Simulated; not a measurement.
Molecule: C3H11GeN, net charge 0, singlet state. SMILES: [CH3][Ge]([NH2])([CH3])[CH3]

Atoms: C1, Ge2, C3, C4, N5, H6, H7, H8, H9, H10, H11, H12, H13, H14, H15, H16. Bonds: C1-Ge2, C1-H6, C1-H7, C1-H8, Ge2-C3, Ge2-C4, Ge2-N5, C3-H9, C3-H10, C3-H11, C4-H12, C4-H13, C4-H14, N5-H15, N5-H16.

Optimised bond lengths (Å) and angles (degrees) at several levels: HF/def2-TZVP with the program; SVWN5/def2-TZVP with the program; PBE/def2-TZVP with the program; PBE0/def2-TZVP with the program; wB97X-V/def2-TZVP with the program.

```json
[
 {"coordinate": "C1-Ge2", "HF/def2-TZVP": "1.962", "SVWN5/def2-TZVP": "1.933", "PBE/def2-TZVP": "1.968", "PBE0/def2-TZVP": "1.952", "wB97X-V/def2-TZVP": "1.951"},
 {"coordinate": "C1-H6", "HF/def2-TZVP": "1.084", "SVWN5/def2-TZVP": "1.100", "PBE/def2-TZVP": "1.098", "PBE0/def2-TZVP": "1.091", "wB97X-V/def2-TZVP": "1.093"},
 {"coordinate": "C1-H7", "HF/def2-TZVP": "1.085", "SVWN5/def2-TZVP": "1.101", "PBE/def2-TZVP": "1.099", "PBE0/def2-TZVP": "1.092", "wB97X-V/def2-TZVP": "1.094"},
 {"coordinate": "Ge2-C3", "HF/def2-TZVP": "1.971", "SVWN5/def2-TZVP": "1.945", "PBE/def2-TZVP": "1.982", "PBE0/def2-TZVP": "1.964", "wB97X-V/def2-TZVP": "1.961"},
 {"coordinate": "Ge2-C4", "HF/def2-TZVP": "1.962", "SVWN5/def2-TZVP": "1.933", "PBE/def2-TZVP": "1.968", "PBE0/def2-TZVP": "1.952", "wB97X-V/def2-TZVP": "1.951"},
 {"coordinate": "Ge2-N5", "HF/def2-TZVP": "1.842", "SVWN5/def2-TZVP": "1.841", "PBE/def2-TZVP": "1.877", "PBE0/def2-TZVP": "1.854", "wB97X-V/def2-TZVP": "1.852"},
 {"coordinate": "N5-H15", "HF/def2-TZVP": "0.997", "SVWN5/def2-TZVP": "1.022", "PBE/def2-TZVP": "1.022", "PBE0/def2-TZVP": "1.011", "wB97X-V/def2-TZVP": "1.012"},
 {"coordinate": "Ge2-C1-H6", "HF/def2-TZVP": "110.4", "SVWN5/def2-TZVP": "109.9", "PBE/def2-TZVP": "110.0", "PBE0/def2-TZVP": "110.1", "wB97X-V/def2-TZVP": "110.2"},
 {"coordinate": "Ge2-C1-H7", "HF/def2-TZVP": "110.8", "SVWN5/def2-TZVP": "110.6", "PBE/def2-TZVP": "110.6", "PBE0/def2-TZVP": "110.7", "wB97X-V/def2-TZVP": "110.7"}
]
```
